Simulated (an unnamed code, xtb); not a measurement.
# CH6AlClGe: which of two structures lies lower

Structure X is a singlet given by its coordinates and structure Y is `[CH3][GeH2][AlH][Cl]`, a singlet. Both are isolated molecules in the gas phase, relaxed with r2SCAN-D4/def2-SVP; the shapes shown needn't be the lowest conformers.

X (Å):

```yaml
atoms:
  - { symbol: C, position_ang: [-0.5131, 0.5717, 2.2475] }
  - { symbol: Al, position_ang: [0.0656, -0.9191, -0.7732] }
  - { symbol: Cl, position_ang: [1.4817, 0.6383, -0.9913] }
  - { symbol: Ge, position_ang: [-1.3814, -1.0543, 1.4537] }
  - { symbol: H, position_ang: [-0.1367, -1.9899, -1.9105] }
  - { symbol: H, position_ang: [0.2574, 1.0679, 1.6404] }
  - { symbol: H, position_ang: [-0.0674, 0.2716, 3.2102] }
  - { symbol: H, position_ang: [-1.3122, 1.2981, 2.4697] }
  - { symbol: H, position_ang: [-1.4652, -0.3661, -0.1422] }
  - { symbol: H, position_ang: [0.1109, -1.6683, 0.8030] }
```

Close contacts (Å): C1–Ge4 2.01, Al2–Cl3 2.12, Al2–Ge4 2.66, C1–H6 1.10, C1–H7 1.10, C1–H8 1.10, Al2–H5 1.58, Al2–H9 1.75, Al2–H10 1.75, Ge4–H9 1.74, Ge4–H10 1.74.

Y (Å):

```xyz
10

C    -1.3119   -0.3421   -1.1359
Al   -0.8041   -1.7190    2.2792
Cl   -1.4088   -3.1219    3.7463
Ge   -1.9855   -1.6988    0.1181
H    -1.4182    0.6662   -0.7093
H    -1.8781   -0.3848   -2.0780
H    -0.2486   -0.5147   -1.3587
H    -1.8813   -3.0846   -0.5562
H    -3.4944   -1.4550    0.3406
H     0.3937   -0.7673    2.6992
```

Estimate which is lower in electronic energy at CCSD(T)/def2-SVP + ΔMP2/def2-TZVPP, and by roughly how much.

The CCSD(T)/def2-SVP + ΔMP2/def2-TZVPP calculation puts structure Y lower, by 9.2 kcal/mol.

Level by level:

```
                             level            geometry  E(Y) − E(X) (kcal/mol)  departure from the last row (kcal/mol)  job, with rough time for the two
                r2SCAN-D4/def2-SVP  r2SCAN-D4/def2-SVP                      −7.5                                    +1.7                optimisation, 25 s
                       HF/def2-SVP  r2SCAN-D4/def2-SVP                     −15.8                                    −6.7           part of the CCSD(T) run
                      MP2/def2-SVP  r2SCAN-D4/def2-SVP                     −11.9                                    −2.7           part of the CCSD(T) run
                  CCSD(T)/def2-SVP  r2SCAN-D4/def2-SVP                     −10.1                                    −1.0                      single point
CCSD(T)/def2-SVP + ΔMP2/def2-TZVPP  r2SCAN-D4/def2-SVP                      −9.2                                                        single point, 21 s
```

The levels shown agree on the order. The largest departure from CCSD(T)/def2-SVP + ΔMP2/def2-TZVPP is that of HF/def2-SVP, 6.7 kcal/mol. Levels run at GFN2-xTB geometries aren't shown. The last row adds to CCSD(T) the change of the MP2 difference between the two basis sets, here +1.0 kcal/mol.

With harmonic frequencies from r2SCAN-D4/def2-SVP (ideal gas, rigid rotor, one conformer each, 200 K, 1 atm): on the last row, ΔE + ΔZPE = −9.5 kcal/mol. A mode under 50 cm⁻¹ makes harmonic enthalpies and free energies unreliable, so none is given.

The correlated steps freeze 20 core orbitals; the filled d shell of Ge is correlated, in a basis made for valence electrons. Programs: unnamed code; the last row on 2 threads of Intel(R) Xeon(R) 6975P-C (Granite Rapids) on a shared host.
